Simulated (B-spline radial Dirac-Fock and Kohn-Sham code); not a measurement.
# Form factor and incoherent scattering function of Np⁴⁵⁺

System: Np⁴⁵⁺, configuration [Kr] 4d10 4f2.

Input file task.json (cfg lists n, l and occupation; rrms is the nuclear radius in fm):

```json
{"items": [{
  "Z": 93,
  "q": 45,
  "cfg": [[1, 0, 2], [2, 0, 2], [2, 1, 6], [3, 0, 2], [3, 1, 6], [3, 2, 10], [4, 0, 2], [4, 1, 6], [4, 2, 10], [4, 3, 2]],
  "A": 237,
  "rrms": 5.7436,
  "do": ["scatter"],
  "s": [0.0, 0.05, 0.1, 0.15, 0.2, 0.25, 0.3, 0.35, 0.4, 0.45, 0.5, 0.6, 0.7, 0.8, 0.9, 1.0, 1.1, 1.2, 1.4, 1.6, 1.8, 2.0, 2.5, 3.0, 3.5, 4.0, 5.0, 6.0],
  "pz": [0, 0.1, 0.14, 0.2, 0.29, 0.41, 0.58, 0.82, 1.2, 1.6, 2.3, 3.3, 4.7, 6.7, 9.5, 13.0, 19.0, 27.0, 38.0, 54.0, 77.0],
  "hv_scatter": [2000, 5000, 10000, 17479.3, 20000, 100000, 200000, 500000]
}]}
```

Command: `python xray_run.py task.json out`

The computed values come from a radial finite-basis atomic code: relativistic Hartree-Fock (Dirac-Fock) wave functions, averaged over the configuration. f₀ is the Fourier transform of the spherical electron density, S the Waller-Hartree incoherent function, and s = sin θ/λ.

```
s (Å⁻¹)      f₀       S
      0  48.000   0.000
   0.05  47.951   0.039
    0.1  47.804   0.154
   0.15  47.561   0.344
    0.2  47.224   0.607
   0.25  46.795   0.938
    0.3  46.280   1.334
   0.35  45.683   1.788
    0.4  45.008   2.294
   0.45  44.262   2.848
    0.5  43.452   3.441
    0.6  41.665   4.723
    0.7  39.704   6.091
    0.8  37.628   7.501
    0.9  35.495   8.917
      1  33.359  10.315
    1.1  31.266  11.676
    1.2  29.255  12.994
    1.4  25.597  15.485
    1.6  22.526  17.795
    1.8  20.064  19.944
      2  18.144  21.939
    2.5  14.960  26.226
      3  12.802  29.528
    3.5  10.876  32.061
      4   9.111  34.082
      5   6.530  37.185
      6   5.208  39.482
```

f₀ starts at the number of electrons, 48, and has fallen to half at s ≈ 1.50 Å⁻¹. The sum of ⟨r²⟩ over the electrons is 2.667 bohr².
